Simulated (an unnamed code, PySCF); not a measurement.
# Lu(amd)3 in two programs

Lu(amd)3 (singlet in the valence; each metal's 4f electrons, 14 of them, lie in its core potential, out of spins and levels), relaxed with PySCF 2.14.0, RKS r2SCAN, Lu lcecp-1-SVP with ECP60, N def2-SVP, C def2-SVP, H def2-SVP; non-relativistic Hamiltonian with scalar-relativistic core potentials where named; density fitting; no spin-orbit coupling:

```xyz
19

Lu    0.0000    0.0000    0.0000
N     2.0468    0.4728    1.0315
N     2.0468   -0.4729   -1.0315
C     2.7323    0.0000    0.0000
H     3.8435    0.0000    0.0000
H     2.6137    0.8222    1.7960
H     2.6137   -0.8222   -1.7960
N    -1.4329    1.5362    1.0315
N    -0.6139    2.0090   -1.0315
C    -1.3661    2.3662    0.0000
H    -1.9217    3.3286    0.0000
H    -2.0189    1.8524    1.7960
H    -0.5948    2.6746   -1.7960
N    -0.6139   -2.0090    1.0315
N    -1.4329   -1.5361   -1.0315
C    -1.3662   -2.3662    0.0000
H    -1.9218   -3.3285    0.0000
H    -0.5948   -2.6746    1.7960
H    -2.0189   -1.8524   -1.7960
```

There the HOMO–LUMO gap is 4.87 eV. The 4f levels lie in the core potential and are missing.

The same geometry by the unnamed code (PBE, PAW with the 4f shell of lanthanides and the 5f shell of actinides in the valence, a periodic box with 9 Å of vacuum):

```json
{"spin-orbit coupling": "without", "gap (eV)": "4.35", "largest force component (eV/Å)": "0.47"}
```

What does the run with spin-orbit coupling give?

gap (eV): 4.34, largest force component (eV/Å): 0.47. It took 21 s on 4 threads of AMD EPYC 9R45 96-Core Processor (Zen 5), with other jobs on the host, peak memory 4.9 GiB.

The spin-orbit runs use fully relativistic datasets of their own, so changes of a few hundredths of an eV needn't come from the coupling.

No frequency check is given that shows the relaxed geometry to be a minimum. An lcecp potential fixes the number of 4f electrons, so in runs with it no electron can move into or out of that shell.

The two programs differ in functional, so their gaps don't test each other.
